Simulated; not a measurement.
`CCCCCCCCCCCCCCB(O)O` with charge +1. The state is a doublet with charge 1. Geometry r2SCAN-D4/def2-SVP, that of the neutral singlet; atoms count from 1.

```xyz
48

C     5.308    5.719   -1.434
C     4.720    4.417   -1.964
C     3.653    3.819   -1.049
C     3.058    2.518   -1.585
C     2.060    1.832   -0.650
C     0.785    2.634   -0.388
C    -0.214    1.946    0.546
C    -0.819    0.653    0.001
C    -1.872    0.045    0.923
C    -2.485   -1.246    0.385
C    -3.518   -1.862    1.325
C    -4.235   -3.091    0.761
C    -3.321   -4.252    0.355
C    -2.434   -4.801    1.474
B    -1.532   -6.051    1.082
O    -1.490   -6.562   -0.182
O    -0.736   -6.685    1.993
H     5.780    5.570   -0.448
H     4.528    6.488   -1.310
H     6.074    6.128   -2.111
H     5.527    3.676   -2.113
H     4.282    4.586   -2.966
H     4.091    3.636   -0.048
H     2.855    4.568   -0.895
H     2.570    2.716   -2.559
H     3.884    1.816   -1.802
H     1.795    0.851   -1.081
H     2.554    1.614    0.317
H     1.050    3.614    0.046
H     0.291    2.855   -1.354
H    -1.036    2.651    0.772
H     0.277    1.738    1.516
H    -1.270    0.851   -0.991
H    -0.023   -0.094   -0.175
H    -1.420   -0.151    1.914
H    -2.675    0.785    1.102
H    -1.673   -1.971    0.188
H    -2.954   -1.047   -0.598
H    -3.029   -2.118    2.284
H    -4.276   -1.098    1.577
H    -4.960   -3.457    1.511
H    -4.834   -2.786   -0.117
H    -2.684   -3.933   -0.493
H    -3.958   -5.067   -0.039
H    -3.061   -5.072    2.348
H    -1.761   -4.006    1.851
H    -2.068   -6.083   -0.786
H    -0.802   -6.290    2.869
```

Single mean-field runs in def2-TZVP are fitted with def2-universal-jkfit.

Question: Estimate the Mulliken populations of the heavy atoms from the PBE0/def2-TZVP orbitals of the program.

Answer: 
```json
{"atom": "C1", "charge (e)": "-0.36", "spin (α − β)": "0.03"}
{"atom": "C2", "charge (e)": "-0.18", "spin (α − β)": "0.02"}
{"atom": "C3", "charge (e)": "-0.27", "spin (α − β)": "0.06"}
{"atom": "C4", "charge (e)": "-0.16", "spin (α − β)": "0.04"}
{"atom": "C5", "charge (e)": "-0.21", "spin (α − β)": "0.04"}
{"atom": "C6", "charge (e)": "-0.21", "spin (α − β)": "0.04"}
{"atom": "C7", "charge (e)": "-0.16", "spin (α − β)": "0.04"}
{"atom": "C8", "charge (e)": "-0.25", "spin (α − β)": "0.05"}
{"atom": "C9", "charge (e)": "-0.20", "spin (α − β)": "0.02"}
{"atom": "C10", "charge (e)": "-0.25", "spin (α − β)": "0.04"}
{"atom": "C11", "charge (e)": "-0.23", "spin (α − β)": "0.03"}
{"atom": "C12", "charge (e)": "-0.16", "spin (α − β)": "0.06"}
{"atom": "C13", "charge (e)": "-0.31", "spin (α − β)": "0.02"}
{"atom": "C14", "charge (e)": "-0.33", "spin (α − β)": "0.11"}
{"atom": "B15", "charge (e)": "0.30", "spin (α − β)": "0.03"}
{"atom": "O16", "charge (e)": "-0.35", "spin (α − β)": "0.05"}
{"atom": "O17", "charge (e)": "-0.34", "spin (α − β)": "0.07"}
```
Mulliken values depend strongly on the basis.

Question: Where does the spin sit?

Answer: Summed by element: C 0.61, B 0.03, O 0.11, H 0.24, of 1 unpaired in all. Largest on single atoms: C14 0.11, O17 0.07, C3 0.06.

Question: And the Mayer bond orders between heavy atoms (over 0.3)?

Answer: C1–C2 0.99 (1.52 Å); C2–C3 1.02 (1.53 Å); C3–C4 0.96 (1.53 Å); C4–C5 1.00 (1.53 Å); C5–C6 1.00 (1.53 Å); C6–C7 1.00 (1.53 Å); C7–C8 0.97 (1.53 Å); C8–C9 1.02 (1.53 Å); C9–C10 1.01 (1.53 Å); C10–C11 0.96 (1.53 Å); C11–C12 0.99 (1.53 Å); C12–C13 0.95 (1.53 Å); C13–C14 0.97 (1.53 Å); C14–B15 0.90 (1.59 Å); B15–O16 1.35 (1.36 Å); B15–O17 1.34 (1.37 Å).
